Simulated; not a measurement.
`CB[SiH](F)F` + H₂ → `F[SiH2]F` + `BC`  (hydrogenolysis of the Si–B bond)

Gas-phase electronic energies from the program, PBE0-D4/def2-TZVP geometries. CCSD(T)/CBS is the MP2 limit (def2-TZVPP, def2-QZVPP) plus CCSD(T) − MP2 in def2-TZVPP, frozen cores. This one scheme is used for every species. DFT in def2-TZVPP. One conformer a species, not always the lowest.

`CB[SiH](F)F`:

Z-matrix (Å, degrees):
```
C
B 1 1.545
H 1 1.092 2 115.2
H 1 1.107 2 101.9 3 113.5
H 1 1.091 2 116.2 3 -132.1
Si 2 2.020 1 123.2 3 154.8
H 2 1.200 1 119.6 3 -28.7
F 6 1.598 2 109.3 1 114.0
F 6 1.598 2 111.4 1 -3.1
H 6 1.485 2 115.7 1 -124.8
```

H₂:

Cartesian coordinates in Å:
```
H 0.278 -0.217 0.122
H -0.278 0.217 -0.122
```

`F[SiH2]F`:

Cartesian coordinates in Å:
```
F 0.175 -0.670 1.392
Si 0.035 -0.006 -0.041
F -1.294 0.860 -0.051
H 1.182 0.894 -0.255
H -0.099 -1.079 -1.044
```

`BC`:

Cartesian coordinates in Å:
```
B -0.362 0.299 -0.743
C 0.296 -0.293 0.527
H 0.261 1.000 -1.490
H -1.525 0.125 -0.972
H 1.378 -0.428 0.470
H 0.132 0.490 1.288
H -0.180 -1.193 0.921
```

(1) Is it downhill or uphill in electronic energy at CCSD(T)/CBS, and by how much? (Best estimate.)

(2) What do these levels give: B2PLYP, r2SCAN, PBE0, CCSD/def2-TZVPP, CCSD(T)/def2-TZVPP, HF/CBS(def2)? (Best estimate.)

Largest T1 diagnostic among the species: 0.012.

## Answers

(1) Computed: Downhill: ΔE = -0.45 eV.

(2) The calculation gave: B2PLYP -0.52, r2SCAN -0.40, PBE0 -0.42, CCSD/def2-TZVPP -0.52, CCSD(T)/def2-TZVPP -0.48, HF/CBS(def2) -0.75 eV.

The D4 term adds +0.09 eV with B3LYP and +0.05 eV with PBE0; it sums over pairs of atoms, weighted by their polarisabilities, and B3LYP, whose exchange is more repulsive, gets the larger term. From PBE to PBE0 (25 % exact exchange), in def2-TZVPP and without D4, ΔE moves by −0.07 eV.

B3LYP here is the variant with VWN-RPA as its local correlation; programs differ in this.

Wall times of runs on species here (2 to 10 atoms): PBE0-D4/def2-TZVPP single point (4 runs), 0.05 to 2.2 s each on 2 to 4 threads; CCSD(T)/def2-TZVPP single point (4 runs), 0.1 s to 1.8 min each on 2 to 4 threads; CCSD(T)/def2-QZVPP single point (3 runs), 0.15 to 11 s each on 2 to 4 threads, plus one NVIDIA H100 GPU for one of the runs; MP2/def2-QZVPP single point, 16 s on 4 threads. They ran on Arm Neoverse V1 or Arm Neoverse V2 (where recorded). Some hosts and some GPUs were shared, so the times are rough. The program was a development build.
